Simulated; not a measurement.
Question: Coulomb parameter of the 5f shell of neutral einsteinium in the model configuration [Rn] 5f9 7s2 7p2, as a second difference U = [E(n + 0.5) + E(n - 0.5) - 2 E(n)] / (0.5)^2 with all orbitals relaxed. "Bare": the charge of the atom changes with n. "Screened": the 7p shell takes up the change at fixed total charge, which measures U(5f,5f) + U(7p,7p) - 2 U(5f,7p). Method: Dirac Kohn-Sham, PBE, spin-unpolarised, spherical densities, point nucleus; open shells are shared between the two j in proportion to 2j + 1; computed with a radial shooting solver on a logarithmic mesh with Libxc functionals. Estimate both.

Answer: U(bare) = 12.600 eV, U(screened by 7p) = 6.653 eV, against the Slater integral F0(5f,5f) = 22.941 eV with frozen orbitals. The step up makes a negative ion, whose loosely bound charge lowers the bare value.

Time and hardware: 5 timed runs behind this took 0.16 to 0.22 s of wall time each (median 0.19 s), on one thread (processor not recorded).
